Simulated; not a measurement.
Consider the silylene formation by 1,1-elimination: `Cl[Si](Cl)(c1ccccc1)c1ccccc1` → `Cl[Si]Cl` + `c1ccc(-c2ccccc2)cc1`.

Isolated molecules relaxed with PBE0-D4/def2-TZVP; ΔE leaves out vibrations. CCSD(T)/CBS adds triple-zeta CCSD(T) − MP2 to the extrapolated MP2 energy (def2 sets, frozen cores). This one scheme is used for every species. DFT in def2-TZVPP. B3LYP here is the variant with VWN-RPA as its local correlation; programs differ in this. HSE06 is defined as in plane-wave codes. One conformer a species, not always the lowest.

```tsv
level	ΔE (kJ/mol)	difference from CCSD(T)/CBS
LDA (SPW92)	177.2	-7.0
PBE-D4	167.0	-17.2
revPBE-D4	169.1	-15.1
r2SCAN-D4	187.9	3.7
B97M-V	173.4	-10.8
PBE0-D4	185.4	1.2
r2SCANh-D4	191.2	7.0
r2SCAN0-D4	195.7	11.5
HSE06-D4	184.3	0.1
BHLYP-D4	190.8	6.6
CAM-B3LYP-D4	179.7	-4.5
ωB97X-V	191.1	6.9
ωB97M-V	174.0	-10.2
B2PLYP	163.2	-21.0
PBE-QIDH	193.8	9.6
PBE	145.2	-39.0
revPBE	129.1	-55.1
BLYP	114.4	-69.8
r2SCAN	180.4	-3.8
PBE0	165.1	-19.1
B3LYP	137.3	-46.9
r2SCANh	183.0	-1.2
r2SCAN0	186.7	2.5
BHLYP	160.6	-23.6
CAM-B3LYP	157.8	-26.4
LC-ωPBE	189.4	5.2
HF/def2-SVP	163.5	-20.7
CCSD/def2-SVP	162.6	-21.6
CCSD(T)/def2-SVP	163.3	-20.9
HF/def2-TZVPP	160.4	-23.8
MP2/def2-TZVPP	201.2	17.0
SCS-MP2/def2-TZVPP	187.5	3.3
CCSD/def2-TZVPP	177.1	-7.1
CCSD(T)/def2-TZVPP	180.6	-3.6
HF/def2-QZVPP	159.5	-24.7
MP2/def2-QZVPP	203.0	18.8
SCS-MP2/def2-QZVPP	189.8	5.6
HF/CBS(def2)	159.4	-24.8
MP2/CBS(def2)	204.8	20.6
CCSD/CBS(def2)	180.7	-3.5
CCSD(T)/CBS	184.2	0
```

Largest T1 diagnostic among the species: 0.013.

From BLYP to BHLYP (50 % exact exchange), in def2-TZVPP and without D4, ΔE moves by +46.2 kJ/mol. Leaving LDA and LC-ωPBE aside and taking each functional with its dispersion term where it has one, the values, not all of them listed here, spread over 39.7 kJ/mol, from BLYP-D4 to r2SCAN0-D4. LDA lies +32.0 kJ/mol from PBE without D4. In def2-TZVPP, CCSD(T) changes the Hartree–Fock value by +20.2 kJ/mol (the triples alone add +3.6 kJ/mol) and MP2 changes it by +40.8 kJ/mol.

CCSD(T)/CBS has its own doubt, a few kJ/mol and more with outer-core shells, so smaller differences from it don't rank the levels.

Wall times of runs on species here (3 to 25 atoms): BLYP-D4/def2-TZVPP single point (3 runs), 0.95 to 6 s each on 2 to 11 threads, plus one NVIDIA H100 GPU for 2 of the runs; r2SCAN0-D4/def2-TZVPP single point (3 runs), 2.7 to 9.5 s each on 2 to 11 threads, plus one NVIDIA H100 GPU for 2 of the runs; CCSD(T)/def2-SVP single point (3 runs), 0.45 to 11 s each on 2 to 11 threads, plus one NVIDIA H100 GPU for 2 of the runs; CCSD(T)/def2-TZVPP single point (3 runs), 3 s to 1.7 min each on 2 to 11 threads, plus one NVIDIA H100 GPU for 2 of the runs. The processor was AMD EPYC 7R13 (where recorded). Some hosts and some GPUs were shared with other jobs. The program was a development build.
